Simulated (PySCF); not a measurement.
PySCF input:

```python
from pyscf import gto, scf, dft

mol = gto.M(
    atom='''
    Si   -1.17133653   -0.17343155    0.34627255
    Cl    1.28157539    0.16849737   -0.30085775
    H    -1.40914827   -1.12243005   -0.78894705
    H    -1.56461609    1.18064801   -0.16134527
    H    -2.41430589   -0.49463146    1.21705835
    ''',
    basis='def2-tzvpd',
    charge=-1,
    spin=1,
    verbose=4,
)

mf = dft.UKS(mol, xc='m062x').density_fit(auxbasis='def2-universal-jkfit')
mf.grids.level = 4
mf.conv_tol = 1e-9
mf.max_cycle = 100
mf.max_memory = 1500
mf.kernel()
if not mf.converged:
    mf = mf.newton()
    mf.kernel(mf.make_rdm1())
for _ in range(2):
    mo, _, stable, _ = mf.stability(return_status=True)
    if stable:
        break
    mf.kernel(mf.make_rdm1(mo, mf.mo_occ))
mf.analyze()
```

Predict the final energy.

-751.49971 Eh (M06-2X/def2-TZVPD).
